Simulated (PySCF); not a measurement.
**Two-component Hartree-Fock for Lr¹⁰⁰⁺ (lawrencium, charge +100)**

Start: [He] 2s1; 2s1/2 filled at m_j = +1/2. Calculated with PySCF 2.14 in an uncontracted even-tempered set (15 s from 120 bohr⁻², ratio 2.4; 14 p from 150 bohr⁻², ratio 2.4; 5 d from 460 bohr⁻², ratio 2.6; 4 f from 690 bohr⁻², ratio 2.6): generalised Hartree-Fock with the X2C-1e Hamiltonian and a Gaussian nucleus; one run each with spin-orbit coupling (SO) switched off, then screened by Boettger's factors.

```
spinor shell  electrons  ε, spin-free (eV)  ε, screened SO (eV)  weight of nominal j (screened SO)  rms radius, screened SO (bohr)
       1s1/2          2          -169935.1            -169935.1                              1.000                          0.0126
       2s1/2          1           -43807.3             -43807.3                              1.000                          0.0497
```

```json
{"quantity": "E (hartree)", "spin-free": "-14253.05249", "screened SO": "-14253.05249"}
{"quantity": "M_J", "spin-free": "1/2", "screened SO": "1/2"}
{"quantity": "⟨J²⟩", "spin-free": "0.750", "screened SO": "0.750"}
{"quantity": "⟨L²⟩", "spin-free": "0.000", "screened SO": "0.000"}
{"quantity": "⟨S²⟩", "spin-free": "0.750", "screened SO": "0.750"}
```

Each row is a mean over spinors that exchange with the open shell spreads, by up to 159.20 eV (1s1/2).

Breit and QED terms are absent; they matter most for the inner s and p1/2 levels.

Densities and radii are taken from the X2C orbitals without a picture-change correction, which distorts them close to the nucleus.

Without spin-orbit coupling the j labels of p, d and f shells carry no meaning; the spin-free column gives the mean over the occupied spinors of each nl shell.
